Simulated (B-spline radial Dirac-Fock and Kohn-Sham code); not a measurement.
## Fm⁴⁶⁺: L2-M45M45 lines in intermediate coupling

System: Fm⁴⁶⁺, [Kr] 4d10 4f8.

The run's input, task.json:

```json
{"items": [{
  "Z": 100,
  "q": 46,
  "cfg": [[1, 0, 2], [2, 0, 2], [2, 1, 6], [3, 0, 2], [3, 1, 6], [3, 2, 10], [4, 0, 2], [4, 1, 6], [4, 2, 10], [4, 3, 8]],
  "A": 257,
  "rrms": 5.8852,
  "do": ["binding", "quiet", "double"]
}]}
```

Launch: `python xray_run.py task.json out`

The computed values come from a radial finite-basis atomic code: Dirac-Fock ΔSCF + Breit + QED. The two-hole levels come from diagonalising the Coulomb interaction among the jj configurations; intensities are independent-particle Coulomb rates. Kinetic energies are from the vacuum level. The model has no electron correlation. Open outer shells are spectators and are not coupled to the holes.

```tsv
kinetic energy (eV)	J	leading jj holes (weight)	leading LS term (weight)
15029.5	0	M4M4 (1.00)	³P0 (0.56)
15063.4	2	M4M4 (1.00)	³F2 (0.65)
15315.7	4	M4M5 (1.00)	¹G4 (0.83)
15316.8	1	M4M5 (1.00)	³P1 (1.00)
15323.3	2	M4M5 (1.00)	³P2 (0.51)
15337.3	3	M4M5 (1.00)	³F3 (1.00)
15557.5	0	M5M5 (1.00)	¹S0 (0.56)
15586.7	2	M5M5 (1.00)	¹D2 (0.48)
15598.8	4	M5M5 (1.00)	³F4 (0.83)
```

The intensity is shared as follows: 15315.7 eV 67.4 %, 15063.4 eV 17.9 %, 15337.3 eV 8.3 %, 15029.5 eV 1.7 %, 15586.7 eV 1.5 %, 15323.3 eV 1.3 %, 15316.8 eV 1.0 %, 15598.8 eV 0.7 %, 15557.5 eV 0.1 %.

The strongest line, by its leading LS label ¹G4, lies at 15315.7 eV. The mean weight of the leading component is 1.00 in jj and 0.71 in LS coupling, so jj labels describe these levels better.
